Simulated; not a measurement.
`[SiH3]O[CH2][ZnH]` → `O[CH2][ZnH]` + `[SiH2]` at 600 K and 1 bar (silylene loss).

Gas-phase electronic energies from the program, PBE0-D4/def2-TZVP geometries. CBS: MP2 limit from def2 TZ/QZ plus the TZ coupled-cluster correction, frozen cores. This one scheme is used for every species. Scalar relativity is left out up to krypton. Each species was taken in one conformer, which may not be the lowest.

| species | CCSD(T)/CBS energy (Eh) | H − E (kJ/mol) | S (J/(mol·K)) |
| --- | --- | --- | --- |
| `[SiH3]O[CH2][ZnH]` | -2184.28160 | 223.8 | 442.2 |
| `O[CH2][ZnH]` | -1893.96502 | 165.3 | 356.2 |
| `[SiH2]` | -290.19011 | 52.1 | 233.9 |

H − E and S are ideal-gas, rigid-rotor, harmonic terms from PBE0-D4/def2-TZVP, for one conformer and one mirror image of each species. 1 Eh = 2625.50 kJ/mol, R = 8.31446 J/(mol·K).

By hand: ΔE, ΔH, ΔS and ΔG.

ΔE = (-1893.96502) + (-290.19011) − (-2184.28160) = 0.12647 Eh = 332.0 kJ/mol. Δ(H − E) = 165.3 + 52.1 − 223.8 = -6.4, so ΔH = 325.6 kJ/mol. ΔS = 356.2 + 233.9 − 442.2 = 147.9 J/(mol·K). ΔG = 325.6 − 600 × (147.9)/1000 = 236.9 kJ/mol.

By hand: the equilibrium constant, and the temperature at which ΔG would vanish if ΔH and ΔS stayed fixed.

log₁₀ K = −ΔG/(RT ln 10) = -20.6. ΔG = 0 at ΔH/ΔS = 2201 K.

The number of gas molecules changes by +1, which sets the sign of ΔS. A doubt of 5 kJ/mol in ΔE shifts log₁₀ K by 0.4 here. Other conformers and mirror images would add mixing entropy, several J/(mol·K) or more a flexible species. Modes under 60 cm⁻¹, often nearly free rotors, make the harmonic entropy too high. These are equilibria of isolated gas molecules and say nothing of rates. Largest T1 diagnostic: 0.014 (customary marks: 0.02 for closed shells, 0.045 for open ones).

Wall-clock times of runs on species here (3 to 10 atoms): PBE0-D4/def2-TZVP relaxation (3 runs), 1.3 to 26 s each; PBE0-D4/def2-TZVP vibrational analysis (3 runs), 0.9 s to 2.2 min each. They ran on 2 to 4 threads of Arm Neoverse V1 or Arm Neoverse V2 (where recorded). Some hosts were shared, so the times are rough. The program was a development build.
